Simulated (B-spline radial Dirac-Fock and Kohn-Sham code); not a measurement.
# Dipole and non-dipole photoemission parameters of Pu 6p3/2

System: neutral plutonium, [Rn] 5f6 7s2; threshold 22.85 eV (orbital energy of the model). Level of theory: Dirac-Hartree-Slater photoionisation with a Latter tail; cross sections with all multipoles, angular parameters from the dipole term and its interference with E2; a radial atomic solver.

Input file task.json (cfg lists n, l and occupation; rrms is the nuclear radius in fm):

```json
{"items": [{
  "Z": 94,
  "q": 0,
  "cfg": [[1, 0, 2], [2, 0, 2], [2, 1, 6], [3, 0, 2], [3, 1, 6], [3, 2, 10], [4, 0, 2], [4, 1, 6], [4, 2, 10], [4, 3, 14], [5, 0, 2], [5, 1, 6], [5, 2, 10], [5, 3, 6], [6, 0, 2], [6, 1, 6], [7, 0, 2]],
  "A": 244,
  "rrms": 5.8948,
  "do": "xps",
  "hv": [56.0, 60.6, 111.0, 150, 165.0, 182.0, 187.0, 200, 255.0, 290.0, 300, 348.0, 370.0, 400, 600, 878.0, 1253.6, 1370.0, 2070.0, 2470.0, 2570.0, 2920.0, 2940.0, 2984.4, 2990.0, 4460.0, 7250.0, 9251.7, 12100.0],
  "edges": {"K": 121791.0, "L1": 23104.0, "L2": 22266.0, "L3": 18057.0, "M1": 5933.0, "M2": 5547.0, "M3": 4563.0, "M4": 3970.0, "M5": 3775.0, "N1": 1559.0, "N2": 1380.0, "N3": 1123.0, "N4": 846.0, "N5": 798.0, "N6": 436.0, "N7": 424.0, "O1": 350.0, "O2": 283.0, "O3": 213.0, "O4": 113.0, "O5": 102.0}
}]}
```

Launch: `python xray2_run.py task.json out`

For linearly polarised light dσ/dΩ = σ/(4π) [1 + β P₂(cos θ) + (δ + γ cos²θ) sin θ cos φ], with θ from the polarisation vector and φ the angle between the beam and the projection of the electron momentum on the plane normal to the polarisation.

| hν (eV) | σ (kb) | β | γ | δ |
| --- | --- | --- | --- | --- |
| 56 | 1140 | 1.674 | 0.216 | -0.013 |
| 60.6 | 893 | 1.534 | 0.252 | -0.017 |
| 111 | 197 | 0.137 | 0.228 | -0.020 |
| 150 | 116 | -0.258 | 0.057 | 0.003 |
| 165 | 101 | -0.296 | 0.010 | 0.011 |
| 182 | 87.5 | -0.298 | -0.027 | 0.020 |
| 187 | 84.3 | -0.293 | -0.036 | 0.022 |
| 200 | 77.0 | -0.272 | -0.052 | 0.027 |
| 255 | 56.3 | -0.114 | -0.067 | 0.040 |
| 290 | 48.0 | 0.003 | -0.048 | 0.044 |
| 300 | 46.1 | 0.036 | -0.041 | 0.044 |
| 348 | 38.5 | 0.184 | 0.001 | 0.046 |
| 370 | 35.7 | 0.246 | 0.023 | 0.046 |
| 400 | 32.4 | 0.326 | 0.052 | 0.045 |
| 600 | 19.3 | 0.711 | 0.214 | 0.033 |
| 878 | ? | ? | ? | ? |
| 1253.6 | 6.72 | 1.238 | 0.332 | 0.003 |
| 1370 | 5.86 | 1.286 | 0.320 | 0.000 |
| 2070 | 3.02 | 1.475 | 0.204 | -0.007 |
| 2470 | 2.24 | 1.540 | 0.135 | -0.007 |
| 2570 | 2.09 | 1.553 | 0.119 | -0.007 |
| 2920 | 1.67 | 1.593 | 0.070 | -0.006 |
| 2940 | 1.65 | 1.595 | 0.067 | -0.005 |
| 2984.4 | 1.61 | 1.599 | 0.061 | -0.005 |
| 2990 | 1.60 | 1.600 | 0.061 | -0.005 |
| 4460 | 0.766 | 1.696 | -0.045 | 0.003 |
| 7250 | 0.291 | 1.765 | 0.038 | 0.017 |
| 9251.7 | 0.173 | 1.781 | 0.208 | 0.024 |
| 12100 | 0.0946 | 1.784 | 0.503 | 0.031 |

Q: Give the values at 878 eV.

A: σ = 11.4 kb, β = 1.013, γ = 0.320, δ = 0.017.

Values without a named source are computed, but for edge energies of neutral atoms, which are taken from tables.
